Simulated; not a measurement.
Computed with an electronic-structure code on PBE0-D4/def2-TZVP structures; ΔE is electronic, products minus reactants. CCSD(T)/CBS is the MP2 limit (def2-TZVPP, def2-QZVPP) plus CCSD(T) − MP2 in def2-TZVPP, frozen cores. This one scheme is used for every species. Functionals use def2-TZVPP. For Br outer-core shells are correlated without core-valence functions, which leaves a few kJ/mol of doubt a bond. Scalar relativity is left out up to krypton. One conformer a species, not always the lowest.

`FC(F)CBr` + NH₃ → `NCC(F)F` + HBr  (substitution at a C–Br bond)

| species | PBE-D4 energy (Eh) |
| --- | --- |
| `FC(F)CBr` | -2851.30738 |
| NH₃ | -56.51101 |
| `NCC(F)F` | -333.44809 |
| HBr | -2574.36879 |

Problem. Work out ΔE.

Solution. ΔE = (-333.44809) + (-2574.36879) − (-2851.30738) − (-56.51101) = 0.00151 Eh = +4.0 kJ/mol. CCSD(T)/CBS gives +5.5 kJ/mol.

Largest T1 diagnostic among the species: 0.011.

In def2-TZVPP, CCSD(T) changes the Hartree–Fock value by +7.6 kJ/mol (the triples alone add +1.7 kJ/mol) and MP2 changes it by +12.7 kJ/mol.

Wall-clock times of runs on species here (2 to 10 atoms): PBE0-D4/def2-TZVPP single point (4 runs), 0.46 to 2.7 s each; CCSD(T)/def2-TZVPP single point (4 runs), 0.89 s to 2.7 min each. They ran on 2 to 4 threads of various AMD EPYC and Arm Neoverse processors. The hosts were shared, and the program was a development build.
